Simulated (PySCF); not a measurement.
Screening by computed properties: pick the candidate that meets the target.

All species are isolated and taken at one optimised geometry, non-relativistic unless stated. Electronic properties by PySCF.

The conformers computed, where there is a choice (atom-mapped SMILES and torsion angles):
- `[F:1][C:2]([F:3])([F:4])[CH2:5][N:6][SiH2:7][SiH3:8]`: F1–C2–C5–N6 61°, C2–C5–N6–Si7 7°, C5–N6–Si7–Si8 91°
- `[F:1][C:2]([F:3])([F:4])[CH2:5][NH:6][SiH:7][SiH3:8]`: F1–C2–C5–N6 -58°, C2–C5–N6–Si7 -82°, C5–N6–Si7–Si8 -172°
- `[CH2:1]/[N:2]=[CH:3]\[c:4]1[n:5][n:6][cH:7][nH:8]1`: N2–C3–C4–N5 177°
- `[CH2:1]=[C:2]([CH3:3])[NH:4][CH:5][O-:6]`: C1–C2–N4–C5 180°, C2–N4–C5–O6 180°

(1) Wanted: smallest rotational constant between 0.6 GHz and 1 GHz (GFN2-xTB) and isotropic g value above 2.003 (unrestricted B3LYP/pcH-1, mean-field spin–orbit), at GFN2-xTB geometries. Which candidate meets both?
A. `FC(F)(F)CN[SiH][SiH3]` [radical]
B. `FC(F)(F)C[N][SiH2][SiH3]` [radical]
C. `C=C(C)N[CH][O-]` [radical]
D. `[CH2]/N=C\c1nnc[nH]1` [radical]

Results:

(1) B. Computed values:
```
                           species  smallest rotational constant  isotropic g value
   FC(F)(F)CN[SiH][SiH3] [radical]                     0.558 GHz            2.00289
FC(F)(F)C[N][SiH2][SiH3] [radical]                     0.737 GHz            2.00503
    [CH2]/N=C\c1nnc[nH]1 [radical]                     1.214 GHz            2.00260
         C=C(C)N[CH][O-] [radical]                     1.686 GHz            2.00329
```

Time and hardware: 4 timed runs behind this (inputs of 13 to 15 atoms) took 31 s to 2.7 min of wall time each, on one thread of various AMD EPYC and Arm Neoverse processors. The hosts were shared with other jobs.
